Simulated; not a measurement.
Values are calculated unless marked as measured or tabulated.
Bh4+, 103 electrons, occupied as [Hg] 5f14 6p5 6d3 7d1 (not the ground configuration).

Code: a radial shooting solver on a logarithmic mesh with Libxc functionals. Model: scalar-relativistic Kohn-Sham, r2SCAN, spin-polarised, spherical densities, finite nucleus; open shells are filled with parallel spins first (spin-orbit coupling, left out, can overturn this in heavy ions); meta-GGA in the generalised Kohn-Sham scheme; Fermi nuclear charge, rms radius 5.97 fm (estimated from 0.836 A^(1/3) + 0.57 fm).

Energy parts (Ry):
part                        energy
total                  -82958.5272
kinetic                105818.0513
electron-nucleus      -217146.7581
Hartree                 29616.7260
exchange-correlation    -1246.5465

Orbitals (lengths in bohr, moments of r in powers of bohr; <r^-3> diverges for s and p1/2; r(90%) holds 90 % of the orbital's charge):
| orbital | occ. | eigenvalue (Ry) | <r^-3> | <r^4> | <r> | r(90%) |
|---|---|---|---|---|---|---|
| 1s up | 1 | -12501.35 | - | 8.311e-08 | 0.01069 | 0.0202 |
| 1s down | 1 | -12501.34 | - | 8.311e-08 | 0.01069 | 0.0202 |
| 2s up | 1 | -2494.995 | - | 0.00001044 | 0.04482 | 0.0707 |
| 2s down | 1 | -2494.980 | - | 0.00001044 | 0.04482 | 0.0707 |
| 2p up | 3 | -1934.280 | 93310 | 0.00001161 | 0.04411 | 0.0725 |
| 2p down | 3 | -1934.264 | 93310 | 0.00001161 | 0.04411 | 0.0725 |
| 3s up | 1 | -663.7510 | - | 0.0003685 | 0.1164 | 0.172 |
| 3s down | 1 | -663.7475 | - | 0.0003685 | 0.1164 | 0.172 |
| 3p up | 3 | -512.6706 | 24110 | 0.0005120 | 0.1246 | 0.187 |
| 3p down | 3 | -512.6667 | 24110 | 0.0005120 | 0.1246 | 0.187 |
| 3d up | 5 | -411.4850 | 2256 | 0.0004085 | 0.1146 | 0.177 |
| 3d down | 5 | -411.4751 | 2256 | 0.0004085 | 0.1146 | 0.177 |
| 4s up | 1 | -187.6212 | - | 0.006953 | 0.2488 | 0.355 |
| 4s down | 1 | -187.6075 | - | 0.006953 | 0.2488 | 0.355 |
| 4p up | 3 | -138.5235 | 6860 | 0.01072 | 0.2754 | 0.397 |
| 4p down | 3 | -138.5129 | 6859 | 0.01072 | 0.2754 | 0.397 |
| 4d up | 5 | -99.79048 | 601.7 | 0.01310 | 0.2845 | 0.419 |
| 4d down | 5 | -99.77676 | 601.7 | 0.01310 | 0.2845 | 0.419 |
| 4f up | 7 | -62.50960 | 140.3 | 0.01242 | 0.2720 | 0.415 |
| 4f down | 7 | -62.49560 | 140.3 | 0.01242 | 0.2720 | 0.415 |
| 5s up | 1 | -48.94291 | - | 0.1068 | 0.4982 | 0.700 |
| 5s down | 1 | -48.89980 | - | 0.1070 | 0.4984 | 0.701 |
| 5p up | 3 | -32.96782 | 1854 | 0.1880 | 0.5704 | 0.808 |
| 5p down | 3 | -32.93585 | 1851 | 0.1880 | 0.5705 | 0.808 |
| 5d up | 5 | -19.18443 | 141.4 | 0.3382 | 0.6492 | 0.938 |
| 5d down | 5 | -19.15529 | 141.4 | 0.3353 | 0.6486 | 0.936 |
| 6s up | 1 | -11.07435 | - | 2.141 | 1.052 | 1.49 |
| 6s down | 1 | -10.90316 | - | 2.044 | 1.041 | 1.47 |
| 6p up | 3 | -7.01714 | 337.4 | 5.011 | 1.296 | 1.84 |
| 6p down | 2 | -6.73025 | 352.7 | 4.815 | 1.281 | 1.82 |
| 5f up | 7 | -6.49315 | 21.72 | 1.121 | 0.8241 | 1.26 |
| 5f down | 7 | -6.42138 | 22.08 | 1.048 | 0.8149 | 1.24 |
| 6d up | 3 | -3.66683 | 17.53 | 16.91 | 1.727 | 2.50 |
| 6d down | 0 | -3.33320 | 17.65 | 17.55 | 1.735 | 2.53 |
| 7d up | 1 | -1.56244 | 3.595 | 389.1 | 3.910 | 5.46 |

The highest occupied level is 7d up at -21.258 eV. The configuration is held as typed, so some empty levels lie below it. The spin density at the nucleus is -239.0 e/bohr^3 (1s -10.2, 2s -7.1, 3s 14.5, 4s 19.0, 5s 12.1, 6s -267.2). Spin moment in Bohr magnetons: 5. Summed over all electrons, <r^2> = 60.35 bohr^2, which gives a Langevin (diamagnetic) susceptibility term of -47.8 x 10^-6 cm^3/mol. The electron density at the nucleus is 2.566e+07 e/bohr^3 (large components only). The density falls to 0.001 e/bohr^3 at r = 4.64 bohr.

Cost: the run behind this took 0.33 s of wall time on one thread (processor not recorded).
